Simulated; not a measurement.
Neutral oganesson, 118 electrons, occupied as [Rn] 5f14 6d10 7s2 7p6 (a chosen configuration; the ground configuration is not known).

Method: Dirac Kohn-Sham, BLYP, spin-unpolarised, spherical densities, point nucleus; computed with a radial shooting solver on a logarithmic mesh with Libxc functionals.

Energy parts (hartree):
| part | energy |
|---|---|
| total | -55200.9358 |
| kinetic | 88826.2373 |
| electron-nucleus | -162357.2413 |
| Hartree | 19125.7949 |
| exchange-correlation | -795.7267 |

Orbitals (lengths in bohr, moments of r in powers of bohr; r(max) is where P^2 peaks):
orbital  occ.  eigenvalue (hartree)   <1/r>    r(max)  small-component weight
1s1/2       2             -8264.220   229.8  0.004349                2.43e-01
2s1/2       2             -1729.110   62.85   0.03057                6.08e-02
2p1/2       2             -1674.299   62.10   0.01907                6.09e-02
2p3/2       4             -1124.380   30.63   0.03247                4.34e-02
3s1/2       2             -468.8337   21.24   0.08946                2.13e-02
3p1/2       2             -445.3862   20.94   0.08115                2.12e-02
3p3/2       4             -310.8907   12.57    0.1069                1.60e-02
3d3/2       4             -280.3076   12.47   0.08038                1.59e-02
3d5/2       6             -259.3968   11.44   0.08636                1.50e-02
4s1/2       2             -137.9659   8.822    0.1992                8.41e-03
4p1/2       2             -126.9965   8.634    0.1940                8.28e-03
4p3/2       4             -87.97301   5.818    0.2406                6.27e-03
4d3/2       4             -72.90649   5.651    0.2266                6.03e-03
4d5/2       6             -67.11514   5.279    0.2379                5.66e-03
4f5/2       6             -47.43266   5.074    0.1928                5.30e-03
4f7/2       8             -45.69962   4.936    0.1976                5.14e-03
5s1/2       2             -38.16431   4.042    0.3947                3.29e-03
5p1/2       2             -33.26926   3.898    0.3980                3.16e-03
5p3/2       4             -21.64544   2.817    0.4834                2.33e-03
5d3/2       4             -15.11956   2.621    0.4951                2.08e-03
5d5/2       6             -13.57379   2.467    0.5175                1.93e-03
6s1/2       2              -8.17702   1.838    0.7641                1.08e-03
6p1/2       2              -6.30838   1.715    0.7965                9.71e-04
5f5/2       6              -5.74105   2.137    0.5420                1.51e-03
5f7/2       8              -5.38196   2.081    0.5535                1.45e-03
6p3/2       4              -3.52996   1.261    0.9838                6.40e-04
6d3/2       4              -1.42385   1.036     1.119                4.45e-04
6d5/2       6              -1.16920  0.9657     1.181                3.94e-04
7s1/2       2              -1.01446  0.7444     1.612                2.31e-04
7p1/2       2              -0.53530  0.6293     1.806                1.67e-04
7p3/2       4              -0.19600  0.4213     2.464                7.52e-05

The highest occupied level is 7p3/2 at -5.333 eV. The density falls to 0.001 e/bohr^3 at r = 4.89 bohr.

Run time: the calculation behind this took 0.28 s of wall time on one thread (processor not recorded).
